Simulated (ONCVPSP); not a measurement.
What the settings do to the ONCV potential of protactinium

Base potential:

protactinium (Pa), optimised norm-conserving Vanderbilt (ONCV), made with ONCVPSP 4.0.1 (revPBE, scalar-relativistic). Core [Xe] 4f14 5d10, reference 5f2 6s2 6p6 6d1 (charge +2). Waves: 6s: rc 2.20 bohr, ncon 4, nbas 8, qcut 5.2 1/bohr, 2 projectors, debl 2.9 Ha; 6p: rc 2.20 bohr, ncon 4, nbas 9, qcut 3.6 1/bohr, 1 projector; 6d: rc 2.45 bohr, ncon 3, nbas 6, qcut 3.5 1/bohr, 1 projector; 5f: rc 1.70 bohr, ncon 4, nbas 9, qcut 11.1 1/bohr, 2 projectors, debl 0.9 Ha. Local part: polynomial inside 1.45 bohr (lpopt 5, dvloc0 6 Ha). Core correction: none.

In the s channel the program set the typed energies aside and used -2.149, 0.050 Ha.

Cutoffs, loose and tight: the cutoffs (Ha) at which the residual kinetic energy of the hardest occupied pseudo-wave falls to 1 and 0.1 mHa per electron. They do not see the model core or the augmentation charge, which bear on the density cutoff. Test errors are all-electron minus pseudo excitation energies from the reference, over the configurations 5f2 6s2 6p6 6d1 7s2; 5f2 6s2 6p6 6d1 7s1; 5f2 6s2 6p6 6d0; 5f2 6s2 6p6 6d1.5 7s1.5. A dash means not determined; rows that change the core or the reference have their own tests.

```tsv
change	outcome	cutoff, loose	cutoff, tight	bound ghosts	GHOST(+) flags above zero	largest test error (meV)
base	generated, projector energies reset by the program	42 Ha	53 Ha	none	s	+11
fully relativistic	generated, projector energies reset by the program	42 Ha	53 Ha	none	s	-5.6
s: qcut 3.2	generated, projector energies reset by the program	42 Ha	53 Ha	none	s	+15
p: qcut 4.7	generated, projector energies reset by the program	42 Ha	48 Ha	none	s	+11
s: qcut 3.9; p: qcut 2.7; d: qcut 2.6; f: qcut 8.3	generated, projector energies reset by the program	31 Ha	53 Ha	none	s	+14
reference 5f2 6s2 6p6 6d1 7s1; wave 6s: rc 2.20 bohr, ncon 4, nbas 8, qcut 5.2 1/bohr, 2 projectors, debl 2.9 Ha becomes 6s+7s: rc 2.20 bohr, ncon 4, nbas 8, qcut 5.2 1/bohr, 2 projectors	generated	42 Ha	53 Ha	none	s	-10
s: ncon 5, nbas 9	generated, projector energies reset by the program	42 Ha	53 Ha	none	s	+11
```

Timing: 7 timed runs behind this took 5.8 to 9.1 s of wall time each (median 5.9 s), on one thread (processor not recorded).
